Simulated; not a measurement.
`FC[SiH](F)CCl` + NH₃ → `N[SiH](F)CF` + `CCl`  (ligand exchange at the Si–C bond)

Isolated molecules relaxed with PBE0-D4/def2-TZVP; ΔE leaves out vibrations. CCSD(T)/CBS adds triple-zeta CCSD(T) − MP2 to the extrapolated MP2 energy (def2 sets, frozen cores). This one scheme is used for every species. Each species was taken in one conformer, which may not be the lowest.

```tsv
species	HF/def2-TZVPP energy (Eh)
`FC[SiH](F)CCl`	-1026.16698
NH₃	-56.22104
`N[SiH](F)CF`	-583.28125
`CCl`	-499.14095
```

Question: Work out ΔE.

Answer: ΔE = (-583.28125) + (-499.14095) − (-1026.16698) − (-56.22104) = -0.03418 Eh = -89.7 kJ/mol. CCSD(T)/CBS gives -73.1 kJ/mol.

Question: What do rigid-rotor, harmonic-oscillator terms from PBE0-D4/def2-TZVP frequencies (298.15 K, 1 bar) make of the CCSD(T)/CBS value? (An estimate is asked.)

Answer: the program gave: ΔZPE = +2.9 kJ/mol, ΔH = -72.5 kJ/mol, ΔS = 6 J/(mol·K), ΔG = -74.4 kJ/mol.

Largest T1 diagnostic among the species: 0.011.

Leaving LDA and LC-ωPBE aside and taking each functional with its dispersion term where it has one, the values, not all of them listed here, spread over 12.8 kJ/mol, from CAM-B3LYP-D4 to revPBE-D4. The D4 term adds +5.4 kJ/mol with B3LYP and +3.2 kJ/mol with PBE0; it sums over pairs of atoms, weighted by their polarisabilities, and B3LYP, whose exchange is more repulsive, gets the larger term.

B3LYP here is the variant with VWN-RPA as its local correlation; programs differ in this.

Wall times of runs on species here (4 to 11 atoms): PBE-D4/def2-TZVPP single point (4 runs), 1.1 to 2.2 s each; B3LYP-D4/def2-TZVPP single point (4 runs), 0.83 to 4.3 s each; LC-wPBE/def2-TZVPP single point (3 runs), 0.75 to 2.7 s each; PBE0-D4/def2-TZVP vibrational analysis (4 runs), 7.5 s to 2.6 min each. They ran on 2 to 4 threads of various AMD EPYC and Intel Xeon processors (where recorded). Some hosts were shared with other jobs. The program was a development build.
